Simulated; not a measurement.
```yaml
crystal:
  periodic: [false, false, false]
  atoms:
    - {symbol: Be, position_ang: [-0.242932, 0.935482, -0.414935]}
    - {symbol: Be, position_ang: [0.205322, -0.676761, 0.350354]}
    - {symbol: Cl, position_ang: [-0.735961, 0.314650, 0.582428]}
    - {symbol: Cl, position_ang: [0.627744, 0.109183, -0.863448]}
    - {symbol: Cl, position_ang: [-0.545163, 2.111031, -0.806669]}
    - {symbol: Cl, position_ang: [1.020523, -0.667605, 1.141465]}
    - {symbol: Cl, position_ang: [-0.384462, -1.901913, -0.142072]}
basis:
  gaussian: {orbitals: "6-31G*"}
magnetization: {spin_polarized: true, initial_magnetization: 1}
hamiltonian: {xc: {name: r2SCAN50}, dispersion: d3bjatm}
scf: {omitted_lower_state_checks: [starts]}
output: {forces: true}
```

```sh
$ dft run in.yaml --threads 4 --pin off --events-out ev --progress --plain --max-ram 4787MiB
```

Shortened log:

```
Functional definition: r2SCAN50
1098 factors; integrals over basis functions are off by at most 3.8e-4 eV
mean field evaluation 1: about -63350.0688 eV, gradient 3.2e1 eV
mean field evaluation 2: about -63350.1799 eV, gradient 3.2e1 eV
mean field evaluation 4: about -63354.5794 eV, gradient 1.4e0 eV
mean field evaluation 8: about -63355.9061 eV, gradient 3.8e-1 eV
mean field evaluation 16: about -63355.9154 eV, gradient 5.0e-2 eV
mean field evaluation 32: about -63355.9163 eV, gradient 5.7e-4 eV
mean field -63355.91634396 eV, -2328.2869814582 hartree, gradient 1.3e-6 eV, S^2 0.755776; 0 other end points of the search recorded, 0 dependent functions left out
reference -63355.91634951 eV, -2328.2869816619 hartree; 47, 46 occupied and 78, 79 virtual orbitals, 1098 factors
Total energy: -63356.08533485 eV, -2328.2931917585 hartree
Atom 0 at    -0.242932     0.935482    -0.414935 Å, force    -0.849830     7.035093    -5.694922 eV/Å
Atom 1 at     0.205322    -0.676761     0.350354 Å, force   -33.063680    -8.797141   -40.519253 eV/Å
Atom 2 at    -0.735961     0.314650     0.582428 Å, force   -40.573381     1.373677    42.963226 eV/Å
Atom 3 at     0.627744     0.109183    -0.863448 Å, force    36.457540   -15.799914   -35.434267 eV/Å
Atom 4 at    -0.545163     2.111031    -0.806669 Å, force   -10.894751    41.263576   -14.118471 eV/Å
Atom 5 at     1.020523    -0.667605     1.141465 Å, force    58.728409    -2.466084    59.985860 eV/Å
Atom 6 at    -0.384462    -1.901913    -0.142072 Å, force    -9.804307   -22.609208    -7.182172 eV/Å
Dipole moment:     0.194532     0.085338     0.264727 e Å
Checks for a lower state left out: starts
```

(1) Something in this input is off. What?

Results:

(1) The geometry is squeezed to about two thirds of its size. The run converged. The result belongs to that input, not to the species as meant.

The run behind this (7 atoms in its input) took 25 s of wall time on 4 threads of Arm Neoverse V2. The host was shared with other jobs. The program was a development build.
